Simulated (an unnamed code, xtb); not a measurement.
## Ligand exchange: C3H7N + B(CH3)2(SH) → C3H6S + B(CH3)2(NH2)

Species: C3H7N (allylamine) `C=CCN`, singlet; B(CH3)2(SH), singlet; C3H6S (allyl mercaptan) `C=CCS`, singlet; B(CH3)2(NH2), singlet. The partners trade NH2 for SH: C–NH2 and B–SH bonds give way to C–SH and B–NH2.

Shapes, held fixed at every level: PBE0-D4/def2-TZVP. Flexible molecules stand in one conformer, not always the lowest. Programs: unnamed code, xtb 6.7.1. The zero-point and thermal change to 298 K, harmonic and unscaled (PBE0-D4/def2-TZVP), is -0.5 kJ/mol.

Problem. Estimate ΔH(298 K) of this reaction.

Solution. The highest level, CCSD(T)/CBS estimate, gives ΔH(298 K) = -70.1 kJ/mol; the levels span -72.0 to -24.0. The column of differences is taken from that level and isn't an error. No measured value is set beside it here. The CBS estimate extrapolates MP2 from def2-TZVPP and def2-QZVPP and adds CCSD(T) − MP2 in the triple-zeta set, cores frozen. Core time is wall time times threads, on shared x86 and Arm servers, and rough.

| level | kind | ΔH(298 K) (kJ/mol) | less CCSD(T)/CBS estimate | core time (sum over the molecules) |
| --- | --- | --- | --- | --- |
| GFN1-xTB | semi-empirical | -24.0 | +46.1 | – |
| SPW92/def2-TZVPP | LDA | -70.7 | -0.6 | 12 s |
| r2SCAN-D4/def2-TZVPP | meta-GGA | -68.5 | +1.6 | 37 s |
| BHLYP-D4/def2-TZVPP | global hybrid | -72.0 | -1.9 | 23 s |
| PBE0-D4/def2-TZVPP | global hybrid | -67.5 | +2.6 | 21 s |
| wB97X-V/def2-TZVPP | range-separated hybrid | -67.8 | +2.3 | 61 s |
| MP2/def2-TZVPP | perturbation theory | -70.7 | -0.6 | – |
| CCSD/def2-SVP | coupled cluster or CI | -63.4 | +6.7 | – |
| CCSD(T)/CBS estimate | coupled cluster or CI | -70.1 | 0.0 | 14 min |

Time and hardware: 45 of the runs behind this, on 1 to 2 threads of various AMD EPYC, Arm Neoverse and Intel Xeon processors (where recorded). Among them: PBE0-D4/def2-TZVP vibrational analysis in the unnamed code (4 runs, 10 to 12 atoms), 86 s to 3.2 min each on 2 threads. The times give a sense of scale, and aren't a controlled comparison. Some hosts were shared, and the unnamed code was a development build.
